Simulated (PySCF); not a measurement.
# Telling isomers of C5H10NPSi apart by NMR

Level of theory: GFN2-xTB structure, NMR shieldings at PBE0/pcSseg-1/GIAO, in PySCF 2.14 (isolated molecule, a single conformation, non-relativistic Hamiltonian, averaged over atoms made equivalent by symmetry, fast rotation or ring inversion).

Chemical shifts δ = σref − σ; $^{1}$H (σref 31.72), $^{13}$C (σref 186.93) vs TMS, all at this level. Splittings of carbon signals by F and P are missing where no couplings were computed. Where no couplings were computed, multiplicities follow the n + 1 count of equivalent neighbours, and m marks all less simple cases (inequivalent or close neighbours, rings, F or P nearby). Shifts are as computed. Against solution values, carbons near 30 ppm lie about +3 ppm off and those near 130 ppm about +5 ppm. Of 1211 compounds with measured shifts, 218 miss one by over three times the rms of a fit or turn the order of signals round; such compounds aren't used in these exercises.

(1) Tabulate the signals of `C[C@@]1(C#N)C[C@@H]1[SiH2]P`, `C=C[C@@H](C#N)[Si@@H](C)P`, `C/N=C/C#C[Si@@H](C)P` and their relative energies.

(2) What is the quickest way to tell C[C@@]1(C#N)C[C@@H]1[SiH2]P from C/N=C/C#C[Si@@H](C)P?

(3) What is the quickest way to tell C=C[C@@H](C#N)[Si@@H](C)P from C/N=C/C#C[Si@@H](C)P?

(4) What is the quickest way to tell C[C@@]1(C#N)C[C@@H]1[SiH2]P from C=C[C@@H](C#N)[Si@@H](C)P?

Answers

(1) 
| SMILES | carbon types | δC | δH | E rel. (kcal/mol) |
| --- | --- | --- | --- | --- |
| C[C@@]1(C#N)C[C@@H]1[SiH2]P | 2×C 1×CH 1×CH2 1×CH3 | 128.5, 25.5, 23.9, 14.2, 8.8 | 4.52 (m, 1H), 4.47 (m, 1H), 1.47 (m, 2H), 1.47 (s, 3H), 1.01 (m, 1H), 0.97 (m, 1H), 0.11 (m, 1H) | 6.5 |
| C=C[C@@H](C#N)[Si@@H](C)P | 1×C 2×CH 1×CH2 1×CH3 | 138.1, 127.1, 124.0, 23.8, -6.1 | 5.84 (m, 1H), 5.68 (m, 1H), 5.16 (m, 1H), 5.10 (m, 1H), 2.53 (m, 1H), 0.87 (m, 2H), 0.41 (m, 3H) | 0.0 |
| C/N=C/C#C[Si@@H](C)P | 2×C 1×CH 2×CH3 | 146.9, 114.1, 101.6, 52.6, -1.4 | 7.68 (s, 1H), 4.81 (m, 1H), 3.85 (s, 3H), 1.34 (m, 2H), 0.44 (m, 3H) | 24.4 |

Energies are electronic energies at PBE0/pcSseg-1 on these geometries, without zero-point or thermal terms, each for the one conformer computed, which needn't be the lowest.

(2) Both give the same number of carbon signals, but DEPT or the intensities differ. The first has a three-membered-ring carbon (CH2) at 23.9 ppm, the second a C=N carbon (CH) at 146.9 ppm. Their most deshielded carbons lie at 128.5 and 146.9 ppm. In the proton spectra the most deshielded non-exchanging signals are 4.52 (m, 1H) and 7.68 (s, 1H).

(3) Both give the same number of carbon signals, but DEPT or the intensities differ. The first has a terminal =CH2 carbon at 127.1 ppm, the second a methyl carbon bonded to N (CH3) at 52.6 ppm. Their most deshielded carbons lie at 138.1 and 146.9 ppm. In the proton spectra the most deshielded non-exchanging signals are 5.84 (m, 1H) and 7.68 (s, 1H).

(4) Both give the same number of carbon signals, but DEPT or the intensities differ. The first has a three-membered-ring carbon (CH2) at 23.9 ppm, the second an alkene CH at 138.1 ppm. Their most deshielded carbons lie at 128.5 and 138.1 ppm. In the proton spectra the most deshielded non-exchanging signals are 4.52 (m, 1H) and 5.84 (m, 1H).

Time and hardware: 3 timed runs behind this (PBE0/pcSseg-1 NMR shielding; inputs of 18 atoms) needed 35 s to 2.4 min of wall time each, on one thread of various Arm Neoverse and Intel Xeon processors. The hosts were shared, so the times are rough.
